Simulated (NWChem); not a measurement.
```
        SMILES  formula       geometry optimised at
-  -----------  -------  --------------------------
A    C1N=CC=C1    C4H5N               PBE0/def2-SVP
B  FC1(F)C=CC1   C4H4F2  B3LYP/6-31G* (spherical d)
C  C(/C=N/C)#C    C4H5N               PBE0/def2-SVP
D    CC#CC(F)F   C4H4F2  B3LYP/6-31G* (spherical d)
```

**Question.** Rank by dipole moment, lowest first, as NWChem gives it at B3LYP/def2-TZVP. Flexible species stand in one conformer each, which need not be the lowest.

**Answer.** C (1.39 D), A (2.12 D), B (2.60 D), D (3.14 D)
